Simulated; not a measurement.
Consider the redistribution: `FBC[SiH3]` + `C=N[SiH2]Cl` → `C=NBC[SiH3]` + `F[SiH2]Cl`.

Program: an electronic-structure code. Geometries: PBE0-D4/def2-TZVP. ΔE: electronic, gas phase. CBS: MP2 limit from def2 TZ/QZ plus the TZ coupled-cluster correction, frozen cores. This one scheme is used for every species. DFT in def2-TZVPP. One conformer a species, not always the lowest.

`FBC[SiH3]`:

Cartesian coordinates in Å:
```
F -1.400 0.981 1.763
B -0.463 1.210 0.849
C 0.572 0.114 0.520
Si -0.001 -0.925 -0.949
H -0.509 2.273 0.293
H 1.529 0.547 0.214
H 0.729 -0.578 1.353
H -0.208 -0.064 -2.143
H -1.279 -1.612 -0.630
H 1.029 -1.946 -1.270
```

`C=N[SiH2]Cl`:

Cartesian coordinates in Å:
```
C -0.967 -1.128 0.376
N -0.807 -0.114 -0.349
Si 0.566 0.922 -0.430
Cl 2.086 0.359 0.851
H -0.213 -1.499 1.085
H -1.901 -1.699 0.324
H 1.098 0.874 -1.808
H 0.138 2.284 -0.049
```

`C=NBC[SiH3]`:

```xyz
13

C    -2.508   -0.712    0.768
N    -1.532   -0.594    0.014
B    -0.460   -0.455   -0.813
C     1.014   -0.540   -0.281
Si    1.696    1.179    0.036
H    -2.987   -1.682    0.941
H    -2.936    0.149    1.293
H    -0.702   -0.222   -1.966
H     1.664   -1.009   -1.026
H     1.093   -1.105    0.653
H     0.920    1.855    1.111
H     3.122    1.119    0.462
H     1.615    2.017   -1.191
```

`F[SiH2]Cl`:

Cartesian coordinates in Å:
```
F 0.422 -1.088 1.084
Si -0.111 -0.047 0.008
Cl 1.434 1.142 -0.578
H -1.142 0.793 0.648
H -0.603 -0.800 -1.161
```

```csv
level,ΔE (kcal/mol)
BHLYP-D4,-10.6
HF/def2-TZVPP,-7.4
```

(1) What does CCSD(T)/CBS give? (Best estimate.)

Largest T1 diagnostic among the species: 0.014.

Answers

(1) Computed: -11.2 kcal/mol. The listed levels differ from it by 0.6, 3.8 kcal/mol.

From BLYP to BHLYP (50 % exact exchange), in def2-TZVPP and without D4, ΔE moves by +2.5 kcal/mol. At CCSD(T), def2-SVP lies +1.9 kcal/mol from the extrapolated value and def2-TZVPP +0.5 kcal/mol.

CCSD(T)/CBS has its own doubt, a few kJ/mol and more with outer-core shells, so smaller differences from it don't rank the levels.

Wall times of runs on species here (5 to 13 atoms): PBE0-D4/def2-TZVPP single point (4 runs), 2.5 to 3.6 s each; BHLYP-D4/def2-TZVPP single point (4 runs), 1.8 to 3.8 s each; CCSD(T)/def2-SVP single point (4 runs), 1.2 to 5.5 s each; PBE0-D4/def2-TZVP relaxation (4 runs), 12 to 46 s each; CCSD(T)/def2-TZVPP single point (4 runs), 6.5 s to 2.7 min each; PBE0-D4/def2-TZVP vibrational analysis (4 runs), 21 s to 2.7 min each. They ran on 2 to 4 threads of AMD EPYC 7R13 or Arm Neoverse V1 (where recorded). Some hosts were shared with other jobs. The program was a development build.
